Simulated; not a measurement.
All-electron atom: Si VIII in [He] 2s2 2p3 (the NIST ground configuration). All-electron calculation, non-relativistic Kohn-Sham, exchange-only PBE, spin-unpolarised, spherical densities, point nucleus. Program: a radial shooting solver on a logarithmic mesh with Libxc functionals.

X-ray form factor f0, the Fourier transform of the density (f0(0) = 7):

sin(theta)/lambda (1/angstrom)  f0 (electrons)
0.05                                     6.973
0.1                                      6.893
0.15                                     6.762
0.2                                      6.586
0.25                                     6.369
0.3                                      6.119
0.4                                      5.548
0.5                                      4.931
0.6                                      4.321
0.8                                      3.257
1                                        2.489
1.25                                     1.905
1.5                                      1.588
2                                        1.278

Run time: the run behind this took 0.03 s of wall time on one thread of Arm Neoverse V2. The host was shared with other jobs.
